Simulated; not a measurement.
Species: Sg3+. Configuration: [Rn] 5f14 6d3 (the NIST ground configuration). Method: Dirac Kohn-Sham, PBE, spin-unpolarised, spherical densities, finite nucleus; open shells fill j = l - 1/2 first; Fermi nuclear charge, rms radius 5.97 fm (estimated from 0.836 A^(1/3) + 0.57 fm); computed with a radial shooting solver on a logarithmic mesh with Libxc functionals.

Spin-orbit splittings of the eigenvalues, e(l+1/2) - e(l-1/2), with zeta = 2 splitting/(2l+1) and mean radii in bohr:

| shell | occ. | splitting (eV) | zeta (eV) | <r> j=l-1/2 | <r> j=l+1/2 |
|---|---|---|---|---|---|
| 2p | 6 | 7971 | 5314 | 0.03523 | 0.04757 |
| 3p | 6 | 1903 | 1268 | 0.1093 | 0.1313 |
| 3d | 10 | 346.9 | 138.7 | 0.1122 | 0.1184 |
| 4p | 6 | 529.8 | 353.2 | 0.2488 | 0.2898 |
| 4d | 10 | ? | ? | 0.2820 | 0.2933 |
| 4f | 14 | 25.91 | 7.403 | 0.2738 | 0.2791 |
| 5p | 6 | 144.4 | 96.24 | 0.5181 | 0.6018 |
| 5d | 10 | 20.98 | 8.392 | 0.6469 | 0.6740 |
| 5f | 14 | 3.705 | 1.059 | 0.8514 | 0.8750 |
| 6p | 6 | 25.27 | 16.85 | 1.180 | 1.428 |
| 6d | 3 | 1.858 | 0.7432 | 1.934 | 2.040 |

Estimate the 4d splitting.

Answer. 90.30 eV (zeta = 36.12 eV).

The run behind this took 0.22 s of wall time on one thread (processor not recorded).
